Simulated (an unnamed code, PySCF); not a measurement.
Al2(mu-F)2(F)4 (Al2F6), SMILES [F][Al]([F])[F].[F][Al]([F])[F] (of the two monomers; the molecule is their bridged dimer), neutral, multiplicity 1.

Geometry optimised at r2SCAN-D4/def2-SVP. The isomer is the one that the SMILES or the coordinates give; other isomers of the formula were not compared.

Vertical ionisation energy (IE) and electron affinity (EA) in eV. Rows of orbital energies are one-electron estimates. Where ΔSCF, EOM or ADC give a negative EA the extra electron is unbound and the value depends on the basis.

```json
[
 {"level": "−ε(HOMO), −ε(LUMO), HF/def2-TZVP (PySCF)", "IE": "…", "EA": "…"},
 {"level": "ΔSCF, PBE0/def2-SVPD (unnamed code), final states of multiplicity 2 and 2", "IE": "14.19", "EA": "0.16"}
]
```

### Question
Some entries are withheld; supply them. (The exact figures need the calculation; the answer reports its results.)

### Answer

- −ε(HOMO), −ε(LUMO), HF/def2-TZVP (PySCF), IE: 17.48
- −ε(HOMO), −ε(LUMO), HF/def2-TZVP (PySCF), EA: -1.81

### Question
What vertical singlet–triplet gap does ΔSCF give with PBE0/def2-SVPD (unnamed code)? (An estimate is asked for; the answer gives what the named calculation found.)

### Answer
9.25 eV (triplet above singlet where positive).
